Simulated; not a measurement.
Reactions of CH10N2Si2, SMILES `CN[SiH](N)[SiH3]`.

Computed with an electronic-structure code on PBE0-D4/def2-TZVP structures; ΔE is electronic, products minus reactants. CCSD(T)/CBS adds triple-zeta CCSD(T) − MP2 to the extrapolated MP2 energy (def2 sets, frozen cores). This one scheme is used for every species. DFT in def2-TZVPP. For Br, Ge, Sc, Se outer-core shells are correlated without core-valence functions, which leaves a few kJ/mol of doubt a bond. Scalar relativity is left out up to krypton. One conformer a species, not always the lowest.

| reaction | ωB97M-V (kcal/mol) | CCSD/CBS(def2) (kcal/mol) | ωB97X-V (kcal/mol) | CCSD(T)/CBS(def2) (kcal/mol) |
| --- | --- | --- | --- | --- |
| `CN[SiH](N)[SiH3]` + `[SH][GeH3]` → `[SiH3][GeH2][SH]` + `CN[SiH2]N` | -6.3 | -6.6 | -5.5 | -6.4 |
| `CN[SiH](N)[SiH3]` + CH₄ → `CN[SiH](C)N` + SiH₄ | -3.3 | -2.4 | -1.9 | -2.0 |
| `CN[SiH](N)[SiH3]` + HCl → `CN[SiH]([SiH3])Cl` + NH₃ | -14.2 | -13.9 | -14.2 | -14.1 |
| `CN[SiH](N)[SiH3]` + H₂O → `CN[SiH](N)O` + SiH₄ | -31.8 | -30.7 | -30.4 | -29.8 |
| `CN[SiH](N)[SiH3]` + H₂Se → `N[SiH]([SiH3])[SeH]` + CH₃NH₂ | -1.9 | -2.7 | -2.0 | -2.8 |
| `CN[SiH](N)[SiH3]` + `[SiH3][Al]1[CH2][SiH2]1` → `C[SiH2][Al]1[CH2][SiH2]1` + `N[SiH](N)[SiH3]` | -18.6 | -18.6 | -17.5 | -18.7 |
| `CN[SiH](N)[SiH3]` + `Br[SiH2]Br` → `[SiH3][SiH](Br)Br` + `CN[SiH2]N` | -3.0 | -3.2 | -2.9 | -3.1 |
| `CN[SiH](N)[SiH3]` → `N[SiH2][SiH3]` + `C=N` | 44.6 | 43.9 | 45.2 | 43.9 |
| `CN[SiH](N)[SiH3]` + H₂ → `N[SiH2][SiH3]` + CH₃NH₂ | 9.9 | 9.0 | 9.1 | 10.2 |
| `CN[SiH](N)[SiH3]` + `[NH2][Sc]([OH])[OH]` → `[NH2][Sc]([OH])[O][SiH3]` + `CN[SiH2]N` | -28.8 | -30.0 | -27.8 | -29.0 |

Largest T1 diagnostic: 0.016, for `[NH2][Sc]([OH])[OH]`.

Wall-clock times of runs on species here (2 to 15 atoms): PBE0-D4/def2-TZVPP single point (25 runs), 0.05 to 7.5 s each on 2 to 4 threads, plus one NVIDIA H100 GPU for 2 of the runs; PBE0-D4/def2-TZVP vibrational analysis (20 runs), 0.15 s to 6.6 min each on 2 to 4 threads, plus one NVIDIA H100 GPU for one of the runs. They ran on various AMD EPYC, Arm Neoverse and Intel Xeon processors (where recorded). Some hosts and some GPUs were shared with other jobs. The program was a development build.
